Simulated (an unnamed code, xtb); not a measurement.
Two isomers of C4HF3N2

Structure I: `Fc1cnnc(F)c1F`, a singlet. Structure II: `N#CC(C#N)C(F)(F)F`, a singlet. Both are isolated molecules in the gas phase, relaxed with B3LYP/def2-SVP.

I (Å):

```xyz
10

C    -0.9363   -1.2666    0.1218
C    -0.3888   -1.1337    1.4075
C     0.5515    0.4654   -0.4817
C    -0.4537   -0.4364   -0.8763
F    -1.8831   -2.1555   -0.1333
F     1.0511    1.2842   -1.3918
F    -0.9031   -0.4833   -2.1178
N     0.5608   -0.2516    1.6912
N     1.0259    0.5459    0.7372
H    -0.7450   -1.7726    2.2210
```

II (Å):

```xyz
10

C    -1.7814   -0.2718    0.2609
C    -0.4584   -0.9116    0.2037
C     0.0797   -1.1608    1.5496
C     0.5343   -0.0887   -0.6621
F     0.7490    1.1146   -0.1387
F     1.6962   -0.7381   -0.7440
F     0.0372    0.0567   -1.8909
N    -2.8246    0.2259    0.2949
N     0.5093   -1.3663    2.6033
H    -0.5674   -1.8839   -0.3095
```

Runs give these differences E(II) − E(I): GFN2-xTB +22.4 kcal/mol; HF/STO-3G −19.3 kcal/mol (at GFN2-xTB geometries); r2SCAN-D4/def2-SVP −9.8 kcal/mol (at GFN2-xTB geometries).

Q: Which of the two would you expect CCSD(T)/def2-SVP + ΔMP2/def2-TZVPP electronic energies to favour?

A: Structure II; the calculation gives E(II) − E(I) = −27.9 kcal/mol.

The same difference at several levels:

```tsv
level	geometry	E(II) − E(I) (kcal/mol)	departure from the last row (kcal/mol)	job, with rough time for the two
GFN2-xTB	GFN2-xTB	+22.4	+50.3	optimisation
HF/STO-3G	GFN2-xTB	−19.3	+8.7	single point, 0.4 s
r2SCAN-D4/def2-SVP	GFN2-xTB	−9.8	+18.1	single point, 3.5 s
B3LYP/def2-SVP	B3LYP/def2-SVP	−15.5	+12.4	optimisation, 22 s
HF/def2-SVP	B3LYP/def2-SVP	−38.1	−10.2	part of the CCSD(T) run
MP2/def2-SVP	B3LYP/def2-SVP	−37.4	−9.4	part of the CCSD(T) run
CCSD(T)/def2-SVP	B3LYP/def2-SVP	−35.8	−7.9	single point
CCSD(T)/def2-SVP + ΔMP2/def2-TZVPP	B3LYP/def2-SVP	−27.9		single point, 78 s
```

As drawn, II has 2 C≡N, 3 C–C in place of 3 C∷C, 2 C∷N, 1 N∷N (∷ is an aromatic bond). Structure I has a 6-membered ring (with an aromatic ring), II no ring.

GFN2-xTB puts the two in the other order. The largest departure from CCSD(T)/def2-SVP + ΔMP2/def2-TZVPP is that of GFN2-xTB, 50.3 kcal/mol. The last row adds to CCSD(T) the change of the MP2 difference between the two basis sets, here +7.9 kcal/mol, a large step that makes the value less sure.

With thermal terms from frequencies at re-optimised GFN2-xTB minima (ideal gas, soft modes damped towards free rotors, one conformer each, 298.15 K, 1 atm): the zero-point term adds −1.5 kcal/mol; ΔH is −28.5 and ΔG −30.8 kcal/mol.

The correlated steps freeze 9 core orbitals. Programs: unnamed code, xtb 6.7.1; the last row on 4 threads of Arm Neoverse V1 on a shared host.
